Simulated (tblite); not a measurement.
C₆H₅O₄ (charge -1).
Atom-mapped SMILES: `[CH:1]#[C:2][C:3](=[O:4])[O:5][CH2:6][CH2:7][C:8](=[O:9])[O-:10]` (hydrogens: H11 on C1; H12, H13 on C6; H14, H15 on C7)

Geometry (GFN2-xTB, Å), atoms numbered from 1 in this order:
```
atom  x, y, z in Å
C1     4.028    0.024   -0.903
C2     2.962   -0.249   -0.426
C3     1.709   -0.654    0.187
O4     1.564   -1.745    0.696
O5     0.825    0.320    0.104
C6    -0.535    0.076    0.523
C7    -1.484    0.219   -0.639
C8    -2.997    0.397   -0.101
O9    -3.101    0.980    0.980
O10   -3.856   -0.057   -0.855
H11    4.952    0.285   -1.331
H12   -0.781    0.836    1.272
H13   -0.597   -0.916    0.976
H14   -1.444   -0.635   -1.316
H15   -1.249    1.127   -1.200
```

The geometry is computed with GFN2-xTB (gas phase).

Masses are those of the commonest isotopes; rigid-rotor values at the optimised geometry. The values belong to one conformer with, in the numbering `[CH:1]#[C:2][C:3](=[O:4])[O:5][CH2:6][CH2:7][C:8](=[O:9])[O-:10]`, C2–C3–O5–C6 173°, C3–O5–C6–C7 -117°, O5–C6–C7–C8 -163°, C6–C7–C8–O9 32°.

Problem. What are A, B and C (MHz)?

Solution. Ia = 121.44, Ib = 1007.85, Ic = 1027.01 u·Å²; 505379 MHz·u·Å²/I gives A = 4162, B = 501.4, C = 492.1 MHz.

Problem. Classify the top.

Solution. A near-prolate asymmetric top. Ray's parameter κ = (2B − A − C)/(A − C) = -0.995; −1 is the prolate and +1 the oblate limit.

Problem. What does the inertial defect say?

Solution. Not planar: Δ = Ic − Ia − Ib = -102.28 u·Å². For a rigid frame Δ = −2 Σ m c², so Σ m c² = 51.14 u·Å² lies off the ab plane: 4.11 from hydrogen and 47.03 from heavier atoms. The atom farthest from that plane is 1.44 Å away.

Problem. Give the other two planar moments, Paa and Pbb, and the rms extents of the mass along the axes.

Solution. Paa = Σ m a² = (Ib + Ic − Ia)/2 = 956.71 and Pbb = Σ m b² = (Ia + Ic − Ib)/2 = 70.30 u·Å². With the mass M = 141.02 u, the rms extents √(P/M) along a, b and c are 2.60, 0.71, 0.60 Å.

Problem. Where do the levels up to J = 3 lie, in K?

Solution. Above 0(0,0), as E/k:
J = 1: 1(0,1) 0.048, 1(1,1) 0.223, 1(1,0) 0.224
J = 2: 2(0,2) 0.143, 2(1,2) 0.318, 2(1,1) 0.320, 2(2,1) 0.847, 2(2,0) 0.847
J = 3: 3(0,3) 0.286, 3(1,3) 0.461, 3(1,2) 0.463, 3(2,2) 0.990, 3(2,1) 0.990, 3(3,1) 1.869, 3(3,0) 1.869
Those of J = 1 are B + C, A + C and A + B.

Its GFN2-xTB frequencies are all real (lowest 30 cm⁻¹). Zero-point vibration and centrifugal distortion are left out.

The run took 0.7 s wall on one thread, Arm Neoverse V1 (aarch64), shared host with 32 logical CPUs at a one-minute load of 12. These figures are those of the optimisation.
